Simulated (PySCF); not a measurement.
Identify the unknown among the candidates.

All candidates are C7H9N.

| technique | computed result |
| --- | --- |
| Rotational structure | rotational constants A, B, C: 3.050, 1.610, 1.153 GHz [PBE0-D3(BJ)/def2-SVP] |
| Polarisability | 94.6 au [wB97X-D/def2-SVPD] |
| NMR, other nuclei | isotropic shieldings of nuclei other than C and H, by class: -68 (1 N) ppm [GIAO PBE0/pcSseg-1] |
| UV, first state | lowest singlet excitation: 5.09 eV (243 nm, f = 0.604) [TDDFT wB97X-D/def2-SVPD] |
| Triplet | lowest triplet excitation (Tamm–Dancoff): 2.85 eV [TDA wB97X-D/def2-SVPD] |
| Valence photoelectron | vertical ionisation energy: 9.10 eV [ΔSCF wB97X-D/def2-SVPD] |
| 1H NMR | chemical shifts (computed TMS as zero) by class: 6.53 (1 H), 5.67 (1 H), 5.56 (1 H), 5.13 (1 H), 2.65 (2 H), 1.24 (3 H) ppm [GIAO PBE0/pcSseg-1] |
| 13C NMR | chemical shifts (computed TMS as zero) by class: 158.1 (1 C), 157.5 (1 C), 136.7 (1 C), 122.7 (1 C), 100.0 (1 C), 29.0 (1 C), 17.8 (1 C) ppm [GIAO PBE0/pcSseg-1] |
| Couplings | largest of the computed one-bond spin–spin couplings (means over like bonds): 13C–1H +179.7, 13C–1H +169.3, 13C–1H +167.9, 13C–1H +163.2, 13C–1H +134.6 (×3), 13C–1H +134.3 (×2), 13C–13C +91.5, 13C–13C +80.9 Hz [B3LYP/pcJ-1, spin–dipole term left out] |

Electronic properties: PySCF, gas phase, density fitting. Levels stand in brackets. One conformer (not necessarily the lowest) at the PBE0-D3(BJ)/def2-SVP geometry, without solvent, vibrations or thermal averaging. Each NMR value is the plain mean over a class of atoms that symmetry, rotation or inversion makes alike.

Question: Which candidate is it?
A. `CNc1ccccc1`
B. `N#C[C@@H]1CC=CCC1`
C. `NCc1ccccc1`
D. `NCC1=C[C@@H]2[C@@H]3[C@H]1[C@H]23`
E. `C=C(/C=C\C#N)CC`

Answer: E. It is `C=C(/C=C\C#N)CC`. Numbering: `[CH2:1]=[C:2](/[CH:3]=[CH:4]\[C:5]#[N:6])[CH2:7][CH3:8]`. Its formula, C7H9N, gives 4 degrees of unsaturation: 0 rings and 4 π bonds in the structure found. 7 carbons fall into 7 classes; from least to most shielded: alkene CH carbon [C3] (158.1 ppm), fully substituted alkene carbon [C2] (157.5 ppm), terminal =CH2 carbon [C1] (136.7 ppm), nitrile carbon [C5] (122.7 ppm), alkene CH carbon [C4] (100.0 ppm), allylic carbon [C7] (29.0 ppm), methyl carbon [C8] (17.8 ppm). Hydrogen classes from least to most shielded: 1 H on an alkene CH carbon, C3 (6.53 ppm), 1 H on a terminal =CH2 carbon, C1 (5.67 ppm), 1 H on a terminal =CH2 carbon, C1 (5.56 ppm), 1 H on an alkene CH carbon, C4 (5.13 ppm), 2 H on an allylic carbon, C7 (2.65 ppm, a mean of values up to 1.2 ppm apart in this geometry), 3 H on a methyl carbon, C8 (1.24 ppm, a mean of values up to 0.8 ppm apart in this geometry). The other shieldings belong to: -68 ppm, nitrile nitrogen [N6]. The couplings run between: +179.7 Hz, alkene CH carbon [C4] and its hydrogen; +169.3 Hz, terminal =CH2 carbon [C1] and its hydrogen; +167.9 Hz, terminal =CH2 carbon [C1] and its hydrogen; +163.2 Hz, alkene CH carbon [C3] and its hydrogen; +134.6 Hz, methyl carbon [C8] and its hydrogen (with 2 like pairs); +134.3 Hz, allylic carbon [C7] and its hydrogen (with 1 like pair); +91.5 Hz, alkene CH carbon [C4] and nitrile carbon [C5]; +80.9 Hz, alkene CH carbon [C3] and alkene CH carbon [C4]. S1 is mainly HOMO→LUMO (weight 0.97); the largest Löwdin shares of the orbital it empties are 0.24 on the terminal =CH2 carbon, 0.19 on an alkene CH carbon, 0.17 on the fully substituted alkene carbon and 0.13 on an alkene CH carbon, of the orbital it fills 0.21 on an alkene CH carbon, 0.20 on the terminal =CH2 carbon, 0.19 on an alkene CH carbon and 0.11 on the nitrile nitrogen. The optimised geometry has point group C1 and is an asymmetric top.

The others, at the same levels:
- `N#C[C@@H]1CC=CCC1` fails: its computed lowest singlet excitation is 6.93 eV (179 nm, f = 0.125) (against 5.09 eV), static isotropic polarisability is 82.3 au (against 94.6 au) and rotational constant A is 4.580 GHz (against 3.050 GHz).
- `CNc1ccccc1` fails: it has 5 carbon classes against 7; its computed 13C shifts are 152.0 (1 C), 135.0 (2 C), 120.8 (1 C), 114.1 (2 C), 30.1 (1 C) ppm, 1H shifts are 7.24 (2 H), 6.70 (1 H), 6.41 (2 H), 2.93 (1 H), 2.76 (3 H) ppm and rotational constant A is 4.997 GHz (against 3.050 GHz).
- `NCC1=C[C@@H]2[C@@H]3[C@H]1[C@H]23` fails: its computed lowest singlet excitation is 5.65 eV (220 nm, f = 0.120) (against 5.09 eV), static isotropic polarisability is 81.7 au (against 94.6 au) and rotational constant A is 5.112 GHz (against 3.050 GHz).
- `NCc1ccccc1` fails: it has 5 carbon classes against 7; its computed 13C shifts are 152.5 (1 C), 134.8 (2 C), 133.1 (2 C), 132.3 (1 C), 52.3 (1 C) ppm, 1H shifts are 7.47 (2 H), 7.36 (1 H), 7.29 (2 H), 3.56 (2 H), 0.33 (2 H) ppm and lowest singlet excitation is 5.39 eV (230 nm, f = 0.001) (against 5.09 eV).

Each candidate is one conformer, not necessarily the lowest. The conformers computed, where there is a choice (atom-mapped SMILES and torsion angles):
- `[CH2:1]=[C:2](/[CH:3]=[CH:4]\[C:5]#[N:6])[CH2:7][CH3:8]`: C1–C2–C3–C4 175°, C1–C2–C7–C8 101°
- `[CH3:1][NH:2][c:3]1[cH:4][cH:5][cH:6][cH:7][cH:8]1`: C1–N2–C3–C4 -9°
- `[NH2:1][CH2:2][c:3]1[cH:4][cH:5][cH:6][cH:7][cH:8]1`: N1–C2–C3–C4 -88°, H–N1–C2–C3 58°, H–N1–C2–C3 -57°

The conformers of `N#C[C@@H]1CC=CCC1` and `NCC1=C[C@@H]2[C@@H]3[C@H]1[C@H]23` aren't listed.

Wall time of the runs with 17 atoms in the input: PBE0/pcSseg-1 NMR shielding (3 runs), 18 to 33 s each; PBE0-D3(BJ)/def2-SVP geometry optimisation (4 runs), 60 s to 2.3 min each; TDDFT wB97X-D/def2-SVPD (4 runs), 1.8 to 2.9 min each; B3LYP/pcJ-1 indirect spin-spin coupling, 3.1 min. They ran on one thread of Arm Neoverse N1 (where recorded). Each time covers all that its run computed. Some hosts were shared, so the times are rough.
